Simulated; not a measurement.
Born–Oppenheimer molecular dynamics of F3H3OSi (8 atoms, charge 0, multiplicity 1). It starts at the highest image of a converged band. Of that band: Neighbouring images differ by up to 1.9 eV, so the band resolves the path poorly. A vibrational analysis at the climbing image gives one clearly imaginary mode, 1359i cm⁻¹: a first-order saddle point.

Method: RKS B3LYP/def2-SVP.

- ensemble: NVE (velocity Verlet)
- time step: 0.5 fs
- steps asked: 200
- starting velocities drawn for: 100 K
- seed: 2983

First frame:

```xyz
8
Properties=species:S:1:pos:R:3
Si -0.269 0.032 -0.119
H -0.060 0.758 1.389
F 1.154 -0.704 0.086
F -0.258 1.469 -0.844
F -0.834 -0.896 -1.333
O -1.703 -0.355 0.908
H -2.284 -1.136 0.915
H -1.008 0.203 1.631
```

What does the run give?

All steps were run.

```
steps done                                               : 200
time covered                                             : 100 fs
mean temperature over the second half                    : 2124 K
spread of the potential energy over the second half      : 26.3 meV per atom
mean potential energy of the second half above the start : -196.3 meV per atom
```

The conserved energy stayed within 0.26 meV per atom of its start (net change -0.16 meV per atom), so the integration is sound. The kinetic energy rose, since the run started high on the potential surface and went downhill. It ends in pieces (F3HOSi + H2), so much of that is their flight and rotation, not heat. A run of 0.1 ps of so small a system gives no equilibrium averages. The orbitals stay closed-shell, which can raise the energy where a bond breaks towards radicals; this wasn't checked here.

What happens to the structure?

Between its relaxed ends the band would form Si1–O6, H2–H8 and break Si1–H2, O6–H8. These pairs go: Si1–O6 1.81 → 1.59 Å, H2–H8 1.12 → 0.74 Å, Si1–H2 1.69 → 9.55 Å, O6–H8 1.15 → 10.61 Å. In the last frame they stand as after the step (other bonds may differ from the relaxed reactants and products). It ends as F3HOSi + H2. Pairs count as bonded within 1.25 times the sum of covalent radii (0.12 Å more for H–H). This is one draw of velocities; another would differ in detail.

How do temperature and energy run in time?


```tsv
time (fs)	T (K)	potential energy less start (eV)	conserved less start (meV/atom)
0	100	0.000	0.00
5	78	0.017	0.01
10	200	-0.077	0.05
15	846	-0.579	0.02
20	1753	-1.283	-0.14
25	2106	-1.556	-0.10
30	2157	-1.594	0.15
35	2485	-1.851	-0.07
40	2660	-1.987	-0.16
45	2429	-1.806	0.09
50	2144	-1.585	0.00
55	1921	-1.414	-0.17
60	1765	-1.291	0.02
65	1811	-1.327	0.05
70	2073	-1.532	-0.23
75	2174	-1.609	-0.08
80	2380	-1.768	0.06
85	2620	-1.956	-0.23
90	2502	-1.864	-0.20
95	2038	-1.502	0.09
100	1876	-1.379	-0.16
```

The run took 4.9 min on 2 threads of Arm Neoverse V1, with other jobs on the host, peak memory 0.17 GiB.
